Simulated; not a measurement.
# H2 ··· C2H4O2

The pair of H2 (SMILES [H][H], atoms 1–2) and C2H4O2 (SMILES COC=O, atoms 3–10), both closed shells, in one local arrangement (a lower one may exist), relaxed at PBE0-D4/def2-TZVP:

H1  (0.136, 0.037, -3.327)
H2  (0.348, -0.029, -2.614)
C3  (-0.995, 0.256, 0.402)
O4  (0.350, -0.080, 0.061)
C5  (1.153, -0.330, 1.091)
O6  (0.841, -0.296, 2.245)
H7  (-1.019, 1.153, 1.021)
H8  (-1.506, 0.429, -0.542)
H9  (-1.465, -0.563, 0.948)
H10  (2.158, -0.576, 0.717)
(Å)

Basis: def2-TZVPPD, with def2-QZVPPD for the basis limit; cores frozen in the correlated methods. B3LYP uses VWN-RPA correlation. Extrapolation: Hartree–Fock as exp(−7.88 √X), correlation as X^−2.97. Interaction energies count from these two fragments, frozen as in the pair, with the counterpoise correction; negative means bound.

**Question.** What is the interaction energy by CCSD(T) at an estimated basis limit (MP2 extrapolated from triple and quadruple zeta, plus CCSD(T) − MP2 in triple zeta)? (An estimate is asked for; the value comes from the calculation.)

**Answer.** Computed: -2.5 kJ/mol. Hartree–Fock alone gives 0.4 kJ/mol at the basis limit, so without correlation the pair would not bind at this distance. It counts from the two fragments frozen as in the pair.

The same quantity by other methods in triple zeta, and each one's difference from that estimate:
```json
{"method": "PBE-D4", "E_int (kJ/mol)": "-3.2", "difference": "-0.7"}
{"method": "revPBE-D4", "E_int (kJ/mol)": "-2.7", "difference": "-0.2"}
{"method": "BLYP-D4", "E_int (kJ/mol)": "-1.8", "difference": "0.7"}
{"method": "r2SCAN-D4", "E_int (kJ/mol)": "-1.5", "difference": "1.0"}
{"method": "B97M-V", "E_int (kJ/mol)": "-2.3", "difference": "0.2"}
{"method": "PBE0-D4", "E_int (kJ/mol)": "-2.8", "difference": "-0.3"}
{"method": "B3LYP-D4", "E_int (kJ/mol)": "-2.2", "difference": "0.3"}
{"method": "HSE06-D4", "E_int (kJ/mol)": "-2.8", "difference": "-0.3"}
{"method": "wB97X-V", "E_int (kJ/mol)": "-2.4", "difference": "0.1"}
{"method": "wB97M-V", "E_int (kJ/mol)": "-2.1", "difference": "0.4"}
{"method": "B2PLYP", "E_int (kJ/mol)": "-1.1", "difference": "1.4"}
{"method": "HF", "E_int (kJ/mol)": "0.4", "difference": "2.9"}
{"method": "MP2", "E_int (kJ/mol)": "-2.2", "difference": "0.3"}
{"method": "CCSD", "E_int (kJ/mol)": "-1.9", "difference": "0.6"}
{"method": "CCSD(T)", "E_int (kJ/mol)": "-2.3", "difference": "0.2"}
```
Differences are method less estimate.

**Question.** Which atoms make the shortest contact between the fragments?

**Answer.** H2 and O4, 2.68 Å apart.

Basis-set superposition shift (counterpoise-corrected less uncorrected): CCSD(T) 0.7; MP2 0.6; HF 0.1; PBE0-D4 0.1; wB97M-V 0.1 kJ/mol.

No T1 diagnostic of these runs exceeds 0.016.

For scale, one of the runs: CCSD(T)/def2-TZVPPD, 256 basis functions, launched by `dft run in.yaml --threads 4 --pin off --events-out ev --progress --plain --max-ram 9574MiB`. Hardware: 4 CPU threads of an Intel Xeon Platinum 8488C, shared host. Wall time 69 s; peak host memory 6.1 GiB.
